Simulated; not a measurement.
C9H18N2OTi (`C[N](C)[Ti]1234([OH])([N](C)C)[C@H]5[C@@H]1[C@@H]2[C@@H]3[C@H]54`). Charge 0, multiplicity 1. Correlated methods include outer-core shells of Ti, which these sets cover unevenly. Scalar relativity is left out up to krypton.

Cartesian coordinates in Å:
```
C -0.651 -2.109 -1.399
N 0.444 -1.235 -1.029
C 1.703 -1.852 -1.343
Ti -0.183 0.451 -0.400
O -1.482 1.125 -1.536
N -1.238 -0.123 1.092
C -2.204 0.775 1.671
C -0.867 -1.172 2.003
C 1.102 1.744 1.104
C 0.496 2.634 0.191
C 1.050 2.402 -1.084
C 1.981 1.358 -0.968
C 2.015 0.948 0.386
H -1.612 -1.693 -1.088
H -0.553 -3.090 -0.910
H -0.683 -2.280 -2.484
H 2.542 -1.231 -1.035
H 1.802 -2.043 -2.423
H 1.801 -2.824 -0.838
H -2.232 0.577 -1.777
H -1.819 1.276 2.575
H -2.494 1.546 0.954
H -3.114 0.233 1.969
H -1.749 -1.743 2.328
H -0.168 -1.862 1.528
H -0.388 -0.779 2.916
H 0.882 1.665 2.158
H -0.288 3.341 0.419
H 0.746 2.884 -2.000
H 2.549 0.928 -1.779
H 2.614 0.150 0.799
```

Q: Give the diagnostics of a CCSD(T)/def2-TZVPP run (frozen core). (Best estimate.)

A: the program gave: T1 = 0.0215, largest single amplitude 0.085, largest double 0.030, (T) share of the correlation energy 5.1 %, 15 CCSD cycles. The RHF solution is stable towards an unrestricted one. T1 lies over the customary mark of 0.02 for closed shells; compounds of d metals often pass it without a breakdown.
